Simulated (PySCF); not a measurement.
Pu(56+) (plutonium, charge +56) across methods

[Kr] 4d2, high-spin 3F determinant. All numbers are calculated (PySCF 2.14, no relativity, point nucleus, in an even-tempered Gaussian basis (17 s from 8.3 bohr⁻², ratio 2.5; 11 p from 11 bohr⁻², ratio 2.5; 8 d from 11 bohr⁻², ratio 2.5; 4 f from 44 bohr⁻², ratio 2.7; 3 g from 66 bohr⁻², ratio 2.7)).

| method | E (hartree) | mean ε 4p α (eV) | mean ε 4p β (eV) | mean ε 4d α (eV) | Σ⟨r²⟩ (bohr²) | ⟨S²⟩ |
| --- | --- | --- | --- | --- | --- | --- |
| UHF | -24583.38075 | -3616.8 | -3598.8 | -3395.2 | 1.615 | 2.000 |
| PBE0 | -24584.75 | -3583.8 | -3573.8 | -3368.0 | 1.614 | 2.000 |
| PBE | -24584.46 | -3572.2 | -3564.7 | -3358.4 | 1.613 | 2.000 |
| PBEsol | -24579.18 | -3571.8 | -3564.5 | -3357.8 | 1.614 | 2.000 |
| r2SCAN | -24585.15 | -3576.6 | -3567.4 | -3360.0 | 1.615 | 2.000 |
| LDA | -24573.46 | -3571.6 | -3564.6 | -3357.5 | 1.614 | 2.000 |

Estimate the same row for M06-2X.

E (hartree) = -24586.57; mean ε 4p α (eV) = -3595.2; mean ε 4p β (eV) = -3583.7; mean ε 4d α (eV) = -3377.7; Σ⟨r²⟩ (bohr²) = 1.614; ⟨S²⟩ = 2.000.

A non-relativistic calculation at this Z misses sizeable relativistic shifts. Spin-orbit coupling is strong in this species (close to jj coupling), so the high-spin LS determinant is a model state, not a physical level.
